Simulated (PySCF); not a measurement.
**29Si chemical shifts**

One conformer, rapidly exchanging positions averaged, non-relativistic Hamiltonian, isolated molecule. Structure optimised with GFN2-xTB; NMR shieldings at PBE0/pcSseg-1/GIAO; PySCF 2.14.

Shieldings were converted by a linear fit to measured shifts: 29Si: δ = 279.94 − 0.822σ (rms 8.9 ppm, 72 shifts, 25.8 ppm with the 6 outliers that the fit left out vs TMS, solution or neat liquid). A few per cent of atoms miss by over 2 rms, more outside the fitted compound classes.

(1) Give the 29Si shifts of `Cc1ncnnc1CO[SiH3]`, `C#CC[C@@H]1[SiH2][SiH2][Si@H]1N`, `C[SiH2][Si@@H]1C[SiH2][C@@H]1C#N`, `C#CC[C@@H](C)[Si@@H]1C[C@@H]1F`, `COC(=O)[C@@H]([SiH3])C#C[SiH2]F`, `N#C[C@@H]1[SiH2]C[Si@@H]1C[SiH3]`.

(2) Order these by 29Si shift, lowest first.
A. C#CC[C@@H](C)[Si@H]1C[C@@H]1F
B. CC(C)C1=C[SiH2]C(F)=C1
C. CS[Si@@H](O)C#N

Results:

(1) 
```json
{"compound": "Cc1ncnnc1CO[SiH3]", "environment": "silicon bonded to O, 3 H", "δ (ppm)": "-38.1"}
{"compound": "[CH:1]#[C:2][CH2:3][C@@H:4]1[SiH2:5][SiH2:6][Si@H:7]1[NH2:8]", "environment": "Si7: silicon bonded to C, N, Si, H, in a 4-membered ring", "δ (ppm)": "-11.7"}
{"compound": "[CH:1]#[C:2][CH2:3][C@@H:4]1[SiH2:5][SiH2:6][Si@H:7]1[NH2:8]", "environment": "Si5: silicon bonded to C, Si, 2 H, in a 4-membered ring", "δ (ppm)": "-65.7"}
{"compound": "[CH:1]#[C:2][CH2:3][C@@H:4]1[SiH2:5][SiH2:6][Si@H:7]1[NH2:8]", "environment": "Si6: silicon bonded to 2 Si, 2 H, in a 4-membered ring", "δ (ppm)": "-84.1"}
{"compound": "[CH3:1][SiH2:2][Si@@H:3]1[CH2:4][SiH2:5][C@@H:6]1[C:7]#[N:8]", "environment": "Si5: silicon bonded to 2 C, 2 H, in a 4-membered ring", "δ (ppm)": "-25.5"}
{"compound": "[CH3:1][SiH2:2][Si@@H:3]1[CH2:4][SiH2:5][C@@H:6]1[C:7]#[N:8]", "environment": "Si3: silicon bonded to 2 C, Si, H, in a 4-membered ring", "δ (ppm)": "-28.1"}
{"compound": "[CH3:1][SiH2:2][Si@@H:3]1[CH2:4][SiH2:5][C@@H:6]1[C:7]#[N:8]", "environment": "Si2: silicon bonded to C, Si, 2 H", "δ (ppm)": "-71.7"}
{"compound": "C#CC[C@@H](C)[Si@@H]1C[C@@H]1F", "environment": "silicon bonded to 3 C, H, in a 3-membered ring", "δ (ppm)": "-99.5"}
{"compound": "[CH3:1][O:2][C:3](=[O:4])[C@@H:5]([SiH3:6])[C:7]#[C:8][SiH2:9][F:10]", "environment": "Si9: silicon bonded to C, F, 2 H", "δ (ppm)": "-30.7"}
{"compound": "[CH3:1][O:2][C:3](=[O:4])[C@@H:5]([SiH3:6])[C:7]#[C:8][SiH2:9][F:10]", "environment": "Si6: silicon bonded to C, 3 H", "δ (ppm)": "-49.8"}
{"compound": "[N:1]#[C:2][C@@H:3]1[SiH2:4][CH2:5][Si@@H:6]1[CH2:7][SiH3:8]", "environment": "Si6: silicon bonded to 3 C, H, in a 4-membered ring", "δ (ppm)": "-11.5"}
{"compound": "[N:1]#[C:2][C@@H:3]1[SiH2:4][CH2:5][Si@@H:6]1[CH2:7][SiH3:8]", "environment": "Si4: silicon bonded to 2 C, 2 H, in a 4-membered ring", "δ (ppm)": "-31.4"}
{"compound": "[N:1]#[C:2][C@@H:3]1[SiH2:4][CH2:5][Si@@H:6]1[CH2:7][SiH3:8]", "environment": "Si8: silicon bonded to C, 3 H", "δ (ppm)": "-69.6"}
```

(2) A (-93.9 ppm, silicon bonded to 3 C, H, in a 3-membered ring), B (-56.6 ppm, silicon bonded to 2 C, 2 H, in a 5-membered ring), C (-35.0 ppm, silicon bonded to C, O, S, H).

Cost: 9 timed runs behind this (PBE0/pcSseg-1 NMR shielding; inputs of 11 to 20 atoms) needed 19 s to 2.9 min of wall time each (median 88 s), on one thread of various Arm Neoverse and Intel Xeon processors. The hosts were shared with other jobs, which can slow a run.
